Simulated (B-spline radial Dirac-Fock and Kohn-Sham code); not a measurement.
**Relativistic shifts of the levels of Ra²⁷⁺**

System: the Ra²⁷⁺ ion, configuration [Kr] 4d10 4f14 5s1.

Both columns are ΔSCF binding energies of the configuration average from a B-spline atomic structure program: non-relativistic Hartree-Fock with a point nucleus, and Dirac-Fock with a finite nucleus and the Coulomb interaction alone, averaged over the two j levels with weights 2j+1.

| shell | Hartree-Fock (eV) | Dirac-Fock (eV) | shift (eV) | shift (%) |
| --- | --- | --- | --- | --- |
| 1s | 92872.2 | 105311.4 | +12439.23 | +13.39 |
| 2s | 16664.9 | 20079.7 | +3414.73 | +20.49 |
| 2p | 16097.8 | 17276.6 | +1178.77 | +7.32 |
| 3s | 4698.0 | 5580.4 | +882.31 | +18.78 |
| 3p | 4424.4 | 4769.6 | +345.23 | +7.80 |
| 3d | 3920.0 | 3906.3 | -13.65 | -0.35 |
| 4p | 1553.7 | 1650.7 | +97.06 | +6.25 |
| 4d | 1322.5 | 1324.1 | +1.67 | +0.13 |
| 4f | 1004.4 | 985.5 | -18.86 | -1.88 |
| 5s | 797.9 | 875.2 | +77.34 | +9.69 |

Relativity binds 1s, 2s, 2p, 3s, 3p, 4p, 4d, 5s more strongly, among those listed most of all 2s in relative terms, and 3d, 4f more weakly, because the contracted s and p shells screen the nucleus better.

Values without a named source are computed, but for edge energies of neutral atoms, which are taken from tables.
